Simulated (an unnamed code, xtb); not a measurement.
## Two isomers of C2H9PSi2

Structure I is `P[SiH]1C[SiH2]C1`, a singlet and structure II is `C=C[SiH2]P[SiH3]`, a singlet. Both are isolated molecules in the gas phase, relaxed with B3LYP-D3(BJ)/def2-SVP, each in the lowest conformer that the search found.

**Question.** Which of the two would you expect CCSD(T)/def2-SVP + ΔMP2/def2-TZVPP electronic energies to favour?

**Answer.** Structure I; the calculation gives E(II) − E(I) = +17.5 kcal/mol.

The same difference at several levels:

| level | geometry | E(II) − E(I) (kcal/mol) | departure from the last row (kcal/mol) | job, with rough time for the two |
| --- | --- | --- | --- | --- |
| GFN2-xTB | GFN2-xTB | −4.9 | −22.4 | optimisation |
| HF/STO-3G | GFN2-xTB | +34.8 | +17.3 | single point, 0.84 s |
| r2SCAN-D4/def2-SVP | GFN2-xTB | +18.1 | +0.6 | single point, 9.6 s |
| B3LYP-D3(BJ)/def2-SVP | B3LYP-D3(BJ)/def2-SVP | +14.7 | −2.8 | optimisation, 2.4 min |
| HF/def2-SVP | B3LYP-D3(BJ)/def2-SVP | +12.0 | −5.5 | part of the CCSD(T) run |
| MP2/def2-SVP | B3LYP-D3(BJ)/def2-SVP | +17.4 | −0.1 | part of the CCSD(T) run |
| CCSD(T)/def2-SVP | B3LYP-D3(BJ)/def2-SVP | +13.7 | −3.8 | single point |
| CCSD(T)/def2-SVP + ΔMP2/def2-TZVPP | B3LYP-D3(BJ)/def2-SVP | +17.5 |  | single point, 98 s |

As drawn, II has 1 C=C, 1 P–Si, 2 Si–H in place of 3 C–Si, 1 P–H, 1 C–H. Structure I has a 4-membered ring, II no ring.

GFN2-xTB puts the two in the other order. The largest departure from CCSD(T)/def2-SVP + ΔMP2/def2-TZVPP is that of GFN2-xTB, 22.4 kcal/mol. The last row adds to CCSD(T) the change of the MP2 difference between the two basis sets, here +3.8 kcal/mol, a large step that makes the value less sure.

With thermal terms from frequencies at re-optimised GFN2-xTB minima (ideal gas, soft modes damped towards free rotors, one conformer each, 298.15 K, 1 atm): on the last row, ΔE + ΔZPE = +15.1, ΔH = +15.7, ΔG = +14.1 kcal/mol.

The correlated steps freeze 17 core orbitals. Codes used: unnamed code, xtb 6.7.1; the last row on 2 threads of Arm Neoverse N1 on a shared host.
